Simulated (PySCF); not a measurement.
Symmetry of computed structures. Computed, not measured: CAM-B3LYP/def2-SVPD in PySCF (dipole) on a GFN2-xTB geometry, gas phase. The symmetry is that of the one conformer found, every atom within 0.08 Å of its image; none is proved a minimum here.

Q: Point group, rotor type and polarity of `[O:1]=[CH:2][c:3]1[cH:4][cH:5][c:6]([F:7])[cH:8][cH:9]1` with O1–C2–C3–C4 0°?

A: Cs; near-prolate asymmetric top; symmetry number 1; 2 operations, which sort the 14 atoms into 14 sets; dipole 2.32 D, in the ab plane, which is the mirror; A, B, C = 5149, 983.1, 825.5 MHz.

Q: What symmetry has `[CH2:1]=[C:2]1[CH:3]=[CH:4][C:5](=[O:6])[C:7]([F:8])=[CH:9]1`?

A: Cs; asymmetric top; symmetry number 1; 2 operations, which sort the 14 atoms into 14 sets; dipole 5.79 D, in the ab plane, which is the mirror; A, B, C = 3004, 1448, 977.2 MHz; heavy atoms equivalent by symmetry: none.

Q: Point group, rotor type and polarity of 2-chlorothiophene (`ClC1=CC=CS1`)?

A: Cs; asymmetric top; symmetry number 1; 2 operations, which sort the 9 atoms into 9 sets; dipole 1.70 D, in the ab plane, which is the mirror.

Run times: 3 timed runs behind this (TDDFT CAM-B3LYP/def2-SVPD; inputs of 9 to 14 atoms) took 15 to 54 s of wall time each, on one thread (processor not recorded).
